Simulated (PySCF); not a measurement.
PySCF input (M06-2X/def2-TZVPD):

```python
from pyscf import gto, scf, dft

mol = gto.M(
    atom='''
    B     0.81063465   -0.63078751    0.69123864
    Br    1.14719120    0.35726210   -1.17771842
    Br   -1.26299615   -0.26714960    1.07897004
    ''',
    basis='def2-tzvpd',
    charge=-1,
    spin=0,
    verbose=4,
)

mf = dft.RKS(mol, xc='m062x').density_fit(auxbasis='def2-universal-jkfit')
mf.grids.level = 4
mf.conv_tol = 1e-9
mf.max_cycle = 100
mf.max_memory = 1500
mf.kernel()
if not mf.converged:
    mf = mf.newton()
    mf.kernel(mf.make_rdm1())
mf.analyze()
```

Output:

```
PySCF version 2.14.0

[INPUT] verbose = 4
[INPUT] num. atoms = 3
[INPUT] num. electrons = 76
[INPUT] charge = -1
[INPUT] spin (= nelec alpha-beta = 2S) = 0
[INPUT] symmetry False subgroup None
[INPUT] Mole.unit = angstrom
[INPUT] Symbol           X                Y                Z      unit          X                Y                Z       unit  Magmom
[INPUT]  1 B      0.810634650000  -0.630787510000   0.691238640000 AA    1.531877475583  -1.192015636696   1.306251716317 Bohr   0.0
[INPUT]  2 Br     1.147191200000   0.357262100000  -1.177718420000 AA    2.167877180511   0.675127523687  -2.225565265655 Bohr   0.0
[INPUT]  3 Br    -1.262996150000  -0.267149600000   1.078970040000 AA   -2.386716819880  -0.504839578287   2.038957872211 Bohr   0.0

nuclear repulsion = 279.432816264235
number of shells = 51
number of NR pGTOs = 276
number of NR cGTOs = 151
basis = def2-tzvpd
ecp = {}

******** <class 'pyscf.df.df_jk.DFRKS'> ********
method = DFRKS
initial guess = minao
damping factor = 0
level_shift factor = 0
DIIS = <class 'pyscf.scf.diis.CDIIS'>
diis_start_cycle = 1
diis_space = 8
diis_damp = 0
SCF conv_tol = 1e-09
SCF conv_tol_grad = None
SCF max_cycles = 100
direct_scf = False
XC library pyscf.dft.libxc version 7.1.2
    S. Lehtola, C. Steigemann, M. J. T. Oliveira, and M. A. L. Marques,  SoftwareX 7, 1–5 (2018)
XC functionals = m062x
    Y. Zhao and D. G. Truhlar,  Theor. Chem. Acc. 120, 215 (2008)
    Y. Zhao and D. G. Truhlar,  Theor. Chem. Acc. 120, 215 (2008)
radial grids:
    Treutler-Ahlrichs [JCP 102, 346 (1995); DOI:10.1063/1.469408] (M4) radial grids

becke partition: Becke, JCP 88, 2547 (1988); DOI:10.1063/1.454033
pruning grids: <function nwchem_prune>
grids dens level: 4
symmetrized grids: False
atomic radii adjust function: <function treutler_atomic_radii_adjust>
small_rho_cutoff = 0
Set gradient conv threshold to 3.16228e-05
Initial guess from minao.
tot grids = 88480
******** <class 'pyscf.df.df.DF'> ********
auxbasis = def2-universal-jkfit
init E= -5171.03652376684
  HOMO = -0.208982027663323  LUMO = -0.057391631061094  gap/eV = 4.12498
cycle= 1 E= -5173.25340957372  delta_E= -2.22  |g|= 0.282  |ddm|= 1.67
  HOMO = -0.0641348058954314  LUMO = 0.125241281452913  gap/eV = 5.15319
cycle= 2 E= -5173.26581684828  delta_E= -0.0124  |g|= 0.237  |ddm|= 0.715
  HOMO = -0.0515500226325525  LUMO = 0.11983052926208  gap/eV = 4.66350
cycle= 3 E= -5173.28348095986  delta_E= -0.0177  |g|= 0.0767  |ddm|= 0.352
[...]
cycle= 10 E= -5173.28490776534  delta_E= -7.28e-11  |g|= 2.19e-06  |ddm|= 4.11e-05
  HOMO = -0.0660096112519284  LUMO = 0.118720852839276  gap/eV = 5.02677
Extra cycle  E= -5173.28490776533  delta_E= 8.19e-12  |g|= 1.31e-06  |ddm|= 1.02e-05
converged SCF energy = -5173.28490776533
**** SCF Summaries ****
Total Energy =                       -5173.284907765331809
Nuclear Repulsion Energy =             279.432816264234930
One-electron Energy =                -7771.232896953853924
Two-electron Energy =                 2318.515172924287072
Two-electron Coulomb Energy =         2505.492158119050600
DFT Exchange-Correlation Energy =     -186.976985194763415
HOMO-LUMO gap [eV] =                     5.026771968039518
**** MO energy ****
MO #1   energy= -485.179440691374  occ= 2
MO #2   energy= -485.17943634494   occ= 2
MO #3   energy= -63.1642887045249  occ= 2
MO #4   energy= -63.1642843854807  occ= 2
MO #5   energy= -56.9827848267843  occ= 2
MO #6   energy= -56.9827784002699  occ= 2
MO #7   energy= -56.9820798472603  occ= 2
MO #8   energy= -56.9820758099527  occ= 2
MO #9   energy= -56.9816903790383  occ= 2
MO #10  energy= -56.9816840364886  occ= 2
MO #11  energy= -8.82977711165807  occ= 2
MO #12  energy= -8.82977152173121  occ= 2
MO #13  energy= -6.9543209550974   occ= 2
MO #14  energy= -6.65024767890711  occ= 2
MO #15  energy= -6.65024330669339  occ= 2
MO #16  energy= -6.64756875253766  occ= 2
MO #17  energy= -6.6475652349518   occ= 2
MO #18  energy= -6.64619399140717  occ= 2
MO #19  energy= -6.64618911655548  occ= 2
MO #20  energy= -2.68416603869977  occ= 2
MO #21  energy= -2.68416127916035  occ= 2
MO #22  energy= -2.68336899780017  occ= 2
MO #23  energy= -2.68336472301246  occ= 2
MO #24  energy= -2.6821234618137   occ= 2
MO #25  energy= -2.68211641901224  occ= 2
MO #26  energy= -2.67958787449364  occ= 2
MO #27  energy= -2.67958112118292  occ= 2
MO #28  energy= -2.67947299564292  occ= 2
MO #29  energy= -2.67946792235918  occ= 2
MO #30  energy= -0.674435701025891 occ= 2
MO #31  energy= -0.649888917261253 occ= 2
MO #32  energy= -0.331483617595428 occ= 2
MO #33  energy= -0.219590153819578 occ= 2
MO #34  energy= -0.200531036698211 occ= 2
MO #35  energy= -0.195879797065311 occ= 2
MO #36  energy= -0.168201262770117 occ= 2
MO #37  energy= -0.15040894219692  occ= 2
MO #38  energy= -0.0660096112519284 occ= 2
MO #39  energy= 0.118720852839276  occ= 0
MO #40  energy= 0.12272010161965   occ= 0
MO #41  energy= 0.144016153150517  occ= 0
MO #42  energy= 0.149891666265707  occ= 0
MO #43  energy= 0.150390532144826  occ= 0
MO #44  energy= 0.159716730597     occ= 0
MO #45  energy= 0.160792077955925  occ= 0
MO #46  energy= 0.162273055980613  occ= 0
MO #47  energy= 0.218586255533548  occ= 0
MO #48  energy= 0.228259299650516  occ= 0
MO #49  energy= 0.252835585341822  occ= 0
MO #50  energy= 0.279961809889312  occ= 0
MO #51  energy= 0.291109363724141  occ= 0
MO #52  energy= 0.293039217040572  occ= 0
MO #53  energy= 0.315881470830456  occ= 0
MO #54  energy= 0.328997720132449  occ= 0
MO #55  energy= 0.331042007996807  occ= 0
MO #56  energy= 0.339290343406937  occ= 0
MO #57  energy= 0.344437543768663  occ= 0
MO #58  energy= 0.351965213038095  occ= 0
MO #59  energy= 0.365235400430623  occ= 0
MO #60  energy= 0.368081234713782  occ= 0
MO #61  energy= 0.371256449013126  occ= 0
MO #62  energy= 0.373728249289585  occ= 0
MO #63  energy= 0.37880156841806   occ= 0
MO #64  energy= 0.392840523748044  occ= 0
MO #65  energy= 0.393394142259253  occ= 0
MO #66  energy= 0.395423095400468  occ= 0
MO #67  energy= 0.411629644892756  occ= 0
MO #68  energy= 0.481171105205982  occ= 0
MO #69  energy= 0.497526424114527  occ= 0
MO #70  energy= 0.604056751731917  occ= 0
MO #71  energy= 0.610697875738617  occ= 0
MO #72  energy= 0.611866180636426  occ= 0
MO #73  energy= 0.645804374286267  occ= 0
MO #74  energy= 0.646062389819471  occ= 0
MO #75  energy= 0.650433212105334  occ= 0
MO #76  energy= 0.666442594583311  occ= 0
MO #77  energy= 0.675363029810118  occ= 0
MO #78  energy= 0.677935021679233  occ= 0
MO #79  energy= 0.680430612513118  occ= 0
MO #80  energy= 0.690821273150327  occ= 0
MO #81  energy= 0.69370557469528   occ= 0
MO #82  energy= 0.716851175295476  occ= 0
MO #83  energy= 0.759242444183062  occ= 0
MO #84  energy= 0.788205038450865  occ= 0
MO #85  energy= 0.799412980371184  occ= 0
MO #86  energy= 0.823163184588518  occ= 0
MO #87  energy= 0.834011037472332  occ= 0
MO #88  energy= 0.87641114631155   occ= 0
MO #89  energy= 0.927672063715866  occ= 0
MO #90  energy= 0.929616403396622  occ= 0
MO #91  energy= 1.12621705997678   occ= 0
MO #92  energy= 1.18174917027711   occ= 0
MO #93  energy= 1.20592463989912   occ= 0
MO #94  energy= 1.24389982782127   occ= 0
MO #95  energy= 1.4653456722926    occ= 0
MO #96  energy= 1.48758208587514   occ= 0
MO #97  energy= 1.55513760349499   occ= 0
MO #98  energy= 1.60093142385003   occ= 0
MO #99  energy= 1.60549306110822   occ= 0
MO #100 energy= 1.6066115156484    occ= 0
MO #101 energy= 1.6393523142911    occ= 0
MO #102 energy= 1.66796114153019   occ= 0
MO #103 energy= 1.67430082474241   occ= 0
MO #104 energy= 1.71743245356868   occ= 0
MO #105 energy= 1.7268468610378    occ= 0
MO #106 energy= 1.74016606881113   occ= 0
MO #107 energy= 1.74184811181803   occ= 0
[...]
```
